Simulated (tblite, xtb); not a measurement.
C3H9O2Si, charge -1, singlet, at a GFN2-xTB geometry (a state made from the parent by changing its charge). Base run: GFN1-xTB run with xtb.

xtb was given this input:
```
$ xtb mol.xyz --gfn 1 --chrg -1 --json

# file mol.xyz
15

C      2.46842346     0.30477657     0.59119244
C      1.60192143     0.33709671    -0.66871802
O      0.34021329     0.81336480    -0.42774031
Si    -0.75926394    -0.26152185     0.29288622
C     -2.40721014     0.60949017    -0.10839282
O     -0.60552491    -1.73516665    -0.12118654
H      2.01365806    -0.38414541     1.29593960
H      3.48071133    -0.02387669     0.35682533
H      2.50533093     1.29449392     1.04310792
H      1.55114720    -0.68440977    -1.07387705
H      2.08005575     0.98685192    -1.42442120
H     -0.57932770     0.03223762     1.75778108
H     -3.19146877     0.13585944     0.47872011
H     -2.67694303     0.50066257    -1.15560617
H     -2.40978391     1.66986662     0.12804844
```

Programs used: tblite, xtb; a row that names a program was run with it.

The base run was repeated with changes; each row names its change, and settings that it needs were set with it.

```csv
change,ΔE vs base (kJ/mol),HOMO-LUMO gap (eV),G_solv (kcal/mol),SCF cycles
base,0.00,6.34,-,10
"program = tblite; method = gfn1; option = (--etemp, 2000)",0.00,-,-,-
acc = 1000,0.00,6.33,-,6
gbsa = toluene,(withheld),(withheld),(withheld),10
etemp = 10000,(withheld),(withheld),-,10
"program = tblite; method = gfn1; option = (--efield, 0,0,0.1)",0.14,-,-,-
etemp = 3000,0.00,6.34,-,10
etemp = 5000,-0.14,6.35,-,10
gbsa = methanol,(withheld),(withheld),(withheld),10
etemp = 1000,0.00,6.34,-,10
alpb = acetonitrile,-211.2,6.97,-51.10,10
program = tblite; method = gfn1; option = --spin-polarized,0.00,-,-,-
```

### Question
What belongs in the gaps?

### Answer

- gbsa = toluene, ΔE vs base (kJ/mol): -214.0
- gbsa = toluene, HOMO-LUMO gap (eV): 7.05
- gbsa = toluene, G_solv (kcal/mol): -52.04
- etemp = 10000, ΔE vs base (kJ/mol): -17.30
- etemp = 10000, HOMO-LUMO gap (eV): 6.67
- gbsa = methanol, ΔE vs base (kJ/mol): -243.4
- gbsa = methanol, HOMO-LUMO gap (eV): 7.24
- gbsa = methanol, G_solv (kcal/mol): -59.71

ALPB and GBSA are two models with their own fitted parameters for each solvent, which aren't always the measured dielectric constant.
